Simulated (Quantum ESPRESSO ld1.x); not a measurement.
The numbers below are computed, except where a source is named.
All-electron atom: At78+ in 2s2 2p3 3p2 (not the ground configuration). Code: ld1.x of Quantum ESPRESSO 7.5. Model: scalar-relativistic Kohn-Sham, LDA (Slater exchange, Perdew-Zunger correlation), spin-unpolarised, spherical densities, point nucleus.

Unscreened Slater integrals over Kohn-Sham orbitals (cm^-1).

integral,value
"F0(3p,3p)",1368200
"F2(3p,3p)",679130
"F0(3p,2p)",1805800
"F2(3p,2p)",480380
"G0(3p,2p)",192520
"G2(3p,2p)",215630
"F0(3p,2s)",1759800
"G1(3p,2s)",152850
"F0(2p,2p)",3593700
"F2(2p,2p)",1699000
"F0(2p,2s)",3364500
"G1(2p,2s)",1925800
"F0(2s,2s)",3225000

Derived for the open shells (J is the average intra-shell exchange parameter used in DFT+U). 2p: J = F2/5 = 339800 cm^-1. 3p: J = F2/5 = 135800 cm^-1.

Timing: the run behind this took 0.53 s of wall time on one thread (processor not recorded).
